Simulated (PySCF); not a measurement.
A survey of 15N NMR shifts

- PBE0/pcSseg-1 with gauge-including orbitals
- geometry: GFN2-xTB
- run in PySCF 2.14.0 with density-fitted response routines
- no solvent model, non-relativistic, one averaged value for each set of equivalent atoms, one conformer

Shieldings were converted by a linear fit to measured shifts: 15N: δ = -148.07 − 0.921σ (rms 6.3 ppm, 71 shifts vs CH3NO2, solution or neat liquid). A few per cent of atoms miss by over 2 rms, more outside the fitted compound classes.

Problem. Give the 15N shifts of `CC[C@H](C)C(C#N)C#N`, `Cc1ccccc1NN`, `C#C[C@@H](C#N)CCNC`, `C1CCNC1`, `CO[C@@H]1[C@@H]([SiH3])[C@H]1C(N)=O`, `C=C[C@@H]1CCO[Si@H](N)O1`, `CN(N)c1ccccc1`.

Solution. 
```tsv
compound	environment	δ (ppm)
[CH3:1][CH2:2][C@H:3]([CH3:4])[CH:5]([C:6]#[N:7])[C:8]#[N:9]	N7: nitrile nitrogen	-108.1
[CH3:1][CH2:2][C@H:3]([CH3:4])[CH:5]([C:6]#[N:7])[C:8]#[N:9]	N9: nitrile nitrogen	-110.9
[CH3:1][c:2]1[cH:3][cH:4][cH:5][cH:6][c:7]1[NH:8][NH2:9]	N8: nitrogen bonded to O or N	-298.7
[CH3:1][c:2]1[cH:3][cH:4][cH:5][cH:6][c:7]1[NH:8][NH2:9]	N9: nitrogen bonded to O or N	-330.7
[CH:1]#[C:2][C@@H:3]([C:4]#[N:5])[CH2:6][CH2:7][NH:8][CH3:9]	N5: nitrile nitrogen	-119.0
[CH:1]#[C:2][C@@H:3]([C:4]#[N:5])[CH2:6][CH2:7][NH:8][CH3:9]	N8: amine nitrogen	-350.7
C1CCNC1	amine nitrogen	-334.5
CO[C@@H]1[C@@H]([SiH3])[C@H]1C(N)=O	amide-type nitrogen	-289.6
C=C[C@@H]1CCO[Si@H](N)O1	nitrogen bonded to Si, 2 H	-367.5
[CH3:1][N:2]([NH2:3])[c:4]1[cH:5][cH:6][cH:7][cH:8][cH:9]1	N2: nitrogen bonded to O or N	-301.6
[CH3:1][N:2]([NH2:3])[c:4]1[cH:5][cH:6][cH:7][cH:8][cH:9]1	N3: nitrogen bonded to O or N	-305.0
```

Problem. Match the shifts -75.5, -109.1, -290.1, -322.7, -360.2 ppm to `CC(C)(C)C(C#N)C#N`, `C/C(=N\[SiH3])[C@H](C)OC=O`, `C=CN(C)C`, `CN1CCC1`, `CO/C(=C/[SiH3])CC(N)=O`.

Solution. -75.5: C/C(=N\[SiH3])[C@H](C)OC=O (imine nitrogen); -109.1: CC(C)(C)C(C#N)C#N (nitrile nitrogen); -290.1: CO/C(=C/[SiH3])CC(N)=O (amide-type nitrogen); -322.7: C=CN(C)C (enamine nitrogen); -360.2: CN1CCC1 (amine nitrogen).

Time and hardware: 12 timed runs behind this (PBE0/pcSseg-1 NMR shielding; inputs of 14 to 20 atoms) took 10 s to 1.7 min of wall time each (median 37 s), on one thread of various Arm Neoverse and Intel Xeon processors (where recorded). Some hosts were shared with other jobs.
